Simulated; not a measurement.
All-electron atom: Ac27+ in [Kr] 4d10 4f14 5s2. All-electron calculation, Dirac Kohn-Sham, exchange-only PBE, spin-unpolarised, spherical densities, point nucleus. Program: a radial shooting solver on a logarithmic mesh with Libxc functionals.

Normalised radial functions P(r) = r R(r) (large component), r in bohr:

r,4p3/2,4d5/2,4f7/2
0.001247,0.0082,0.0001,0.0000
0.001611,0.0131,0.0001,0.0000
0.002097,0.0212,0.0002,0.0000
0.002731,0.0339,0.0005,0.0000
0.003556,0.0538,0.0011,0.0000
0.00463,0.0844,0.0022,0.0000
0.006029,0.1303,0.0046,0.0000
0.007851,0.1972,0.0095,0.0001
0.01014,0.2874,0.0189,0.0003
0.01321,0.4089,0.0374,0.0008
0.0172,0.5542,0.0723,0.0020
0.02239,0.7013,0.1351,0.0051
0.02916,0.8025,0.2414,0.0127
0.03796,0.7801,0.4070,0.0302
0.04943,0.5451,0.6356,0.0688
0.06386,0.0726,0.8872,0.1444
0.08315,-0.5739,1.0841,0.2892
0.1083,-1.0831,1.0542,0.5313
0.141,-1.0361,0.6285,0.8789
0.1836,-0.2238,-0.2087,1.2838
0.239,1.0014,-1.1765,1.6206
0.3113,1.8481,-1.7869,1.7272
0.4021,1.8094,-1.7351,1.5259
0.5236,1.1279,-1.1659,1.0741
0.6817,0.4418,-0.5269,0.5698
0.8877,0.1002,-0.1476,0.2084
1.156,0.0115,-0.0225,0.0463
1.505,0.0005,-0.0016,0.0053
1.96,0.0000,0.0000,0.0002

4p3/2: eigenvalue -1563.1 eV, 2 radial nodes at r = 0.0659, 0.193 bohr, <r> = 0.368 bohr, 90 % of the charge inside 0.531 bohr. 4d5/2: eigenvalue -1291.1 eV, 1 radial node at r = 0.173 bohr, <r> = 0.375 bohr, 90 % of the charge inside 0.552 bohr. 4f7/2: eigenvalue -972.83 eV, 0 radial nodes, <r> = 0.366 bohr, 90 % of the charge inside 0.563 bohr.

The run behind this took 0.13 s (wall time) on one thread (processor not recorded).
